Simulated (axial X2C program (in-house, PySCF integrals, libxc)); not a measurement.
**FlH⁺: cheaper levels and CCSD(T), two-component**

All values were computed with an axial X2C code built on PySCF integrals. Two-component (2c) means X2C with spin–orbit coupling and atomic mean-field two-electron Coulomb and Gaunt terms. Basis: Fl dyall-cv3z [14s16p11d8f1g], H dyall-v3z [6s2p1d] (cores contracted in-house); Gaussian nuclei, density fitting, unrestricted open shells. Masses: Fl 289 u (mass number), H 1.008 u.

State: Ω = 0 (closed shell); fragments Fl+ + H.

```
 level  Re (Å)  ωe (cm⁻¹)  De (eV)
  PBE0   1.775     1624.7     1.24
    HF   1.719     1830.7    0.131
   MP2   1.762     1661.1    0.992
  CCSD   1.777     1567.9     1.12
r2SCAN   1.801     1562.0     1.37
```

Correlated methods: 14 electrons correlated (number of frozen shells: Fl 6 s, 5 p, 3 d, 2 f; H none), 182 virtual spin orbitals or spinors in MP2, 90 natural virtuals in coupled cluster.

CCSD(T), same Hamiltonian and basis:

Re = 1.794 Å, ωe = 1488.1 cm⁻¹, De = 1.19 eV; T1 = 0.012 (Lee–Taylor normalisation).

Q: Give the differences from CCSD(T) in the columns below.

A: 

```
 level  ΔRe (Å)  Δωe (cm⁻¹)  ΔDe (eV)
  PBE0   -0.019         137      0.05
    HF   -0.075         343     -1.06
   MP2   -0.032         173     -0.20
  CCSD   -0.017          80     -0.07
r2SCAN    0.007          74      0.18
```

The state is a single determinant with fixed occupations, the lowest that a limited PBE0 search found. The closed shell is kept restricted, so the energy runs too high when the bond is stretched far. De is counted from the lowest determinant-based energies of the atoms at the same level, without counterpoise correction. CCSD and (T) use frozen natural virtuals with an MP2 correction for the truncation; (T) itself is uncorrected, so its De runs slightly low. The functionals have no current-density term, which raises determinants with orbital currents, atoms included.

Timing: 5 timed runs behind this (inputs of 2 atoms) took 6.7 to 70 s of wall time each (median 8.3 s), on one thread of Arm Neoverse N1. The hosts were shared, so the times are rough.
